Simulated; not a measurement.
Values are calculated unless marked as measured or tabulated.
Species: Rn61+. Configuration: [Ar] 3d7 (the NIST ground configuration).

Code: a radial shooting solver on a logarithmic mesh with Libxc functionals. Model: scalar-relativistic Kohn-Sham, LB94 model potential, spin-polarised, spherical densities, finite nucleus; open shells are filled with parallel spins first (spin-orbit coupling, left out, can overturn this in heavy ions); Fermi nuclear charge, rms radius 5.6915 fm.

Energy parts (hartree):
part                   energy
kinetic            23439.8683
electron-nucleus  -46036.4978
Hartree             2811.0476
(The LB94 potential has no energy functional, so no total or exchange-correlation energy is given.)

Orbitals (lengths in bohr, moments of r in powers of bohr; <r^-3> diverges for s and p1/2; r(90%) holds 90 % of the orbital's charge):
orbital,occ.,eigenvalue (hartree),<r^4>,<r^-3>,r(90%)
1s down,1,-3785.072,2.766e-07,-,0.0276
1s up,1,-3785.052,2.766e-07,-,0.0276
2s up,1,-811.0755,0.00003834,-,0.0979
2s down,1,-811.0247,0.00003826,-,0.0979
2p up,3,-711.2039,0.00003263,36360,0.0940
2p down,3,-711.1773,0.00003254,36380,0.0940
3s up,1,-299.7750,0.001208,-,0.231
3s down,1,-299.0954,0.001212,-,0.231
3p up,3,-271.1423,0.001318,9300,0.237
3p down,3,-270.4747,0.001323,9276,0.237
3d up,5,-246.0360,0.0009399,1112,0.219
3d down,2,-245.3653,0.0009430,1113,0.219
4s up,0,-153.7825,0.01500,-,0.430
4s down,0,-153.5229,0.01507,-,0.430
4p up,0,-142.5941,0.01714,3526,0.445
4p down,0,-142.3473,0.01723,3519,0.446

The highest occupied level is 3d down at -6676.7 eV. Spin moment in Bohr magnetons: 3. The electron density at the nucleus is 4.072e+06 e/bohr^3 (large components only). The spin density at the nucleus is -17.7 e/bohr^3 (1s 20.3, 2s -191.3, 3s 153.3). For comparison, the ionisation energy in NIST's Atomic Spectra Database is 6646 eV (theoretical). In exact Kohn-Sham theory the highest level is minus the ionisation energy, but local and semilocal functionals leave it too shallow, through self-interaction and a potential that decays too fast; potentials with the right tail come closer. Summed over all electrons, <r^2> = 0.4332 bohr^2, which gives a Langevin (diamagnetic) susceptibility term of -0.343 x 10^-6 cm^3/mol.

Timing: the run behind this took 0.23 s on one thread (processor not recorded).
